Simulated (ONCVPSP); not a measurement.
## Scattering properties, ONCV potential for Si (Z = 14)

| Quantity | Value |
| --- | --- |
| Element | Si |
| Generator | ONCVPSP 4.0.1 |
| Type | optimised norm-conserving Vanderbilt (ONCV) |
| Functional | PBEsol |
| Relativity | scalar-relativistic |
| Frozen core | [Ne] |
| Valence charge | 4 |
| Reference configuration | 3s2 3p2 |
| Partial waves | 3s: rc 1.50 bohr, ncon 4, nbas 7, qcut 3.6 1/bohr, 2 projectors, debl 1.4 Ha; 3p: rc 1.90 bohr, ncon 5, nbas 8, qcut 3.4 1/bohr, 3 projectors, debl 1.9 Ha; d scattering state at 0.35 Ha: rc 1.95 bohr, ncon 4, nbas 7, qcut 5.6 1/bohr, 2 projectors, debl 1.8 Ha |
| Local potential | polynomial inside 1.25 bohr (lpopt 3, dvloc0 -1 Ha) |
| Core correction | none |

The phase is arctan(r·R′/R) of the radial function R(r), unwrapped; energies in Ha, scanned from -2 to 5 Ha. A pole is an energy at which the radial function vanishes at the test radius. The pseudo phase is shifted by a multiple of π to meet the all-electron one at the reference energy, and phase errors are pseudo minus all-electron; the curves can meet again beyond the range given. Levels narrower than the energy grid can be missing from the lists of poles.

| channel | radius (bohr) | reference energy (Ha) | poles, all-electron | poles, pseudo | unbroken range about the reference energy with phases within 0.05 rad | phase error 1 Ha above the reference energy (rad) |
| --- | --- | --- | --- | --- | --- | --- |
| s | 1.52 | -0.40 | 3.48 | 2.83, 4.45 | below 2.8 | -0.000 |
| p | 1.93 | -0.15 | 1.69 | 1.69 | the whole range | -0.000 |
| d | 1.98 | 0.35 | 1.84 | 1.84 | below 3.4 | -0.000 |

Note: ghosts flagged at negative energy: p at -514.8 eV; GHOST(+) flagged for s at 85.8 eV. A true bound ghost makes a file unfit for plane-wave use.

Phases in the d channel:

```tsv
E (Ha)	all-electron	pseudo
-1.98	1.245	1.245
-1.62	1.203	1.203
-1.26	1.144	1.143
-0.90	1.051	1.051
-0.54	0.890	0.889
-0.18	0.558	0.558
0.18	-0.134	-0.134
0.54	-0.858	-0.858
0.90	-1.219	-1.219
1.26	-1.400	-1.401
1.62	-1.514	-1.514
1.98	-1.603	-1.603
2.34	-1.690	-1.690
2.70	-1.801	-1.802
3.06	-1.994	-2.002
3.42	-2.503	-2.567
3.78	-3.653	-3.782
4.14	-4.223	-4.290
4.50	-4.422	-4.469
4.86	-4.520	-4.561
```

Run time: the ONCVPSP run behind this took 2.5 s of wall time on one thread (processor not recorded).
